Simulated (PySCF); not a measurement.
# Two-component Hartree-Fock for U⁴⁸⁺ (uranium, charge +48)

Start: [Kr] 4d8; 4d3/2 filled at m_j = -3/2, -1/2, +1/2, +3/2; 4d5/2 filled at m_j = -1/2, +1/2, +3/2, +5/2. Calculated with PySCF 2.14 in an even-tempered Gaussian basis (16 s from 6.8 bohr⁻², ratio 2.8; 14 p from 8.9 bohr⁻², ratio 2.8; 9 d from 8.9 bohr⁻², ratio 2.8; 3 f from 38 bohr⁻², ratio 3): generalised Hartree-Fock with the X2C-1e Hamiltonian and a Gaussian nucleus; one run each with spin-orbit coupling (SO) switched off, then screened by Boettger's factors.

```csv
spinor shell,electrons,"ε, spin-free (eV)","ε, screened SO (eV)",weight of nominal j (screened SO),"rms radius, screened SO (bohr)"
1s1/2,2,-118640.7,-118560.9,1.000,0.0153
2s1/2,2,-24239.6,-24213.5,1.000,0.0619
2p1/2,2,-20587.8,-23411.4,1.000,0.0519
2p3/2,4,-20587.8,-19580.8,1.000,0.0614
3s1/2,2,-7886.7,-7877.7,1.000,0.157
3p1/2,2,-6851.6,-7517.5,1.000,0.149
3p3/2,4,-6851.6,-6605.4,1.000,0.167
3d3/2,4,-5941.7,-6050.9,1.000,0.145
3d5/2,6,-5941.7,-5862.4,1.000,0.149
4s1/2,2,-3481.2,-3477.9,1.000,0.324
4p1/2,2,-3100.8,-3318.8,1.000,0.322
4p3/2,4,-3100.8,-3018.4,1.000,0.357
4d3/2,4,-2748.0,-2781.1,0.998,0.338
4d5/2,4,-2748.0,-2722.7,0.999,0.347
```

```
   quantity     spin-free   screened SO
E (hartree)  -26377.59161  -26463.72125
        M_J             4             4
       ⟨J²⟩        20.001        20.001
       ⟨L²⟩        12.000        13.457
       ⟨S²⟩         2.000         1.926
```

Each row is a mean over spinors that exchange with the open shell spreads.

Breit and QED terms are absent; they matter most for the inner s and p1/2 levels.

Densities and radii are taken from the X2C orbitals without a picture-change correction, which distorts them close to the nucleus.

Without spin-orbit coupling the j labels of p, d and f shells carry no meaning; the spin-free column gives the mean over the occupied spinors of each nl shell.

Cost: of two timed runs behind this, the shorter took 6.7 s of wall time and the longer 15 s, on one thread of AMD EPYC 7B13. The hosts were shared with other jobs. Work shared with other runs, such as the integrals, isn't counted.
